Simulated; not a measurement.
Results of a calculation; reference values are marked as such.
Exchange energies: the exact (Fock) value of the Kohn-Sham orbitals and density-functional approximations, in hartree. Species: He+ 1s1; Rf4+ [Rn] 5f14; Sr2+ [Kr]; Cs+ [Xe]; Zr4+ [Kr]. Code: a radial shooting solver on a logarithmic mesh with Libxc functionals. Model: non-relativistic Kohn-Sham, PBE, spin-polarised, spherical densities, point nucleus. Every spin shell is full or empty, so the densities are truly spherical. Functionals are evaluated on that one density, not self-consistently.

functional        He+      Rf4+      Sr2+       Cs+      Zr4+
exact       -0.618988  -527.127  -101.644  -183.955  -109.439
LDA          -0.53152   -509.42   -96.102   -175.32   -103.54
B88          -0.61480   -527.47   -101.68   -183.97   -109.46
PBEsol       -0.58081   -518.70   -99.094   -179.89   -106.71
RPBE         -0.61788   -525.97   -101.44   -183.47   -109.20
PW91         -0.60925   -527.38   -101.63   -183.91   -109.40
PW86         -0.61830   -524.70   -101.61   -183.49   -109.35
OPTX         -0.61627   -538.83   -102.57   -186.35   -110.48
WC           -0.59511   -524.27   -100.65   -182.41   -108.37
G96          -0.61742   -529.73   -101.96   -184.59   -109.77
EV93         -0.64371   -524.20   -101.55   -183.25   -109.29
APBE         -0.61699   -528.21   -102.03   -184.45   -109.82
revTPSS      -0.61957   -522.55   -100.79   -182.22   -108.48
SCAN         -0.61966   -527.10   -101.89   -184.21   -109.68
MS2          -0.61991   -523.60   -101.17   -182.81   -108.90
Tao-Mo       -0.61993   -522.85   -100.92   -182.42   -108.63

Timing: 5 timed runs behind this took 0.09 to 0.4 s of wall time each (median 0.22 s), on one thread (processor not recorded).
